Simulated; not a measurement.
Consider the ligand exchange at a B–N bond: `NBCF` + H–F → `FBCF` + NH₃.

Gas-phase electronic energies from the program, PBE0-D4/def2-TZVP geometries. CCSD(T)/CBS adds triple-zeta CCSD(T) − MP2 to the extrapolated MP2 energy (def2 sets, frozen cores). This one scheme is used for every species. DFT in def2-TZVPP. B3LYP here is the variant with VWN-RPA as its local correlation; programs differ in this. Each species was taken in one conformer, which may not be the lowest.

Is it downhill or uphill in electronic energy at CCSD(T)/CBS, and by how much? (An estimate is asked.)

The program gave: Uphill: ΔE = +0.12 eV.

What do these levels give: BLYP-D4, r2SCAN-D4, PBE0-D4, ωB97M-V, PBE-QIDH, B3LYP, r2SCAN0, BHLYP, MP2/def2-TZVPP, SCS-MP2/def2-TZVPP, MP2/def2-QZVPP, HF/CBS(def2)? (Best estimate.)

The calculation gave: BLYP-D4 0.06, r2SCAN-D4 0.06, PBE0-D4 0.12, ωB97M-V 0.07, PBE-QIDH 0.10, B3LYP 0.02, r2SCAN0 0.07, BHLYP 0.01, MP2/def2-TZVPP 0.12, SCS-MP2/def2-TZVPP 0.07, MP2/def2-QZVPP 0.14, HF/CBS(def2) -0.12 eV.

What do rigid-rotor, harmonic-oscillator terms from PBE0-D4/def2-TZVP frequencies (298.15 K, 1 bar) make of the CCSD(T)/CBS value? (Best estimate.)

The calculation gave: ΔZPE = -0.02 eV, ΔH = +0.11 eV, ΔS = 16 J/(mol·K), ΔG = +0.05 eV.

Largest T1 diagnostic among the species: 0.012.

The D4 term adds +0.04 eV with B3LYP and +0.02 eV with PBE0; it sums over pairs of atoms, weighted by their polarisabilities, and B3LYP, whose exchange is more repulsive, gets the larger term. At CCSD(T), def2-SVP lies −0.06 eV from the extrapolated value and def2-TZVPP −0.03 eV.

Wall times of runs on species here (2 to 9 atoms): BLYP-D4/def2-TZVPP single point (4 runs), 0.15 to 2.2 s each; r2SCAN-D4/def2-TZVPP single point (4 runs), 0.5 to 5 s each; PBE0-D4/def2-TZVP relaxation (4 runs), 0.76 to 20 s each; PBE0-D4/def2-TZVP vibrational analysis (4 runs), 1.2 s to 1.7 min each. They ran on 2 threads of AMD EPYC 7R13 or Arm Neoverse V1 (where recorded). Some hosts were shared, and the program was a development build.
